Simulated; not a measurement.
Values are calculated unless marked as measured or tabulated.
The tantalum ion Ta+, 72 electrons, occupied as [Xe] 4f14 5d4 (not the ground configuration). Level of theory: Dirac Kohn-Sham, OLYP, spin-unpolarised, spherical densities, finite nucleus; open shells fill j = l - 1/2 first; Fermi nuclear charge, rms radius 5.3507 fm (a radial shooting solver on a logarithmic mesh with Libxc functionals).

Spin-orbit splittings of the eigenvalues, e(l+1/2) - e(l-1/2), with zeta = 2 splitting/(2l+1) and mean radii in bohr:

shell  occ.  splitting (eV)  zeta (eV)  <r> j=l-1/2  <r> j=l+1/2
2p        6            1270      846.6      0.06487      0.07271
3p        6           273.5      182.3       0.1942       0.2088
3d       10           59.66      23.87       0.1828       0.1873
4p        6           63.07      42.05       0.4642       0.4973
4d       10           11.61      4.643       0.5159       0.5274
4f       14           1.996     0.5702       0.6328       0.6438
5p        6           8.679      5.786        1.224        1.333
5d        4          0.5885     0.2354        2.160        2.259
6p        0          0.5279     0.3519        4.243        4.592

The calculation behind this took 0.25 s (wall time) on one thread (processor not recorded).
